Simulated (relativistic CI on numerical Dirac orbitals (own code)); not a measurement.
What each ingredient does to the levels of No LXXIV

Base calculation: Dirac-Coulomb-Breit CI, separate exchange-only KLI orbitals for each configuration, model QED, unscaled Slater integrals.

CI space (outside the closed core [Ar]): 3d10 4s, 3d10 4p, 3d10 4d, 3d10 4f, 3d10 5s, 3d10 5p, 3d10 5d, 3d10 5f, 3d10 5g, 3d9 4p2, 3d9 4s2, 3d8 4s 4p2, 3d10 6s, 3d9 4p 4d, 3d10 6p, 3d9 4s 4p. Levels of other configurations are missing.

The lowest level and the first level of each name with at least 55 % of one term (blank where a level has no safe partner in the second run):

```
            Level  Base (eV)  Shift (eV)
   3d10 4s 2S_1/2       0.00        0.00
  3d10 4p 2P°_1/2     177.51       +0.08
  3d10 4p 2P°_3/2     747.96       +0.08
   3d10 4d 2D_3/2     996.16       +0.22
   3d10 4d 2D_5/2    1107.12       +0.22
  3d10 4f 2F°_5/2    1362.70       -0.44
  3d10 4f 2F°_7/2    1397.40       -0.44
   3d10 5s 2S_1/2    2469.95       -0.11
  3d10 5p 2P°_1/2    2556.93       -0.06
  3d10 5p 2P°_3/2    2829.35       -0.06
   3d10 5d 2D_3/2    2949.71        0.00
   3d10 5d 2D_5/2    3004.48        0.00
  3d10 5f 2F°_5/2    3119.41       -0.36
  3d10 5f 2F°_7/2    3138.61       -0.36
   3d10 5g 2G_7/2    3202.31       +0.54
   3d10 5g 2G_9/2    3211.09       +0.54
   3d9 4s2 2D_5/2    3324.26       +1.57
   3d9 4s2 2D_3/2    3630.21       +1.57
   3d10 6s 2S_1/2    3711.67       +0.13
  3d10 6p 2P°_1/2    3760.12       +0.13
3d9 4s 4p 4F°_3/2    3785.70       +1.64
  3d10 6p 2P°_3/2    3911.26       +0.13
```

At this charge energies of transitions that change n are usually good to better than 1 %, and those within a shell (Δn = 0) to a few per cent.

**Question.** One thing was changed in a second run, which moved the levels as shown. Which?
A. Breit term removed
B. P86 correlation estimate
C. QED terms removed
D. configuration mixing switched off

**Answer.** B. P86 correlation estimate. A correlation estimate moves all levels of a configuration together before mixing; mixed levels move by a weighted share.

LS names give the leading component of a level, which can be under half, so a name can repeat, a term be missing and a line seem to break the LS rules.

Cost: two timed runs behind this took 0.87 s of wall time each, on one thread (processor not recorded).
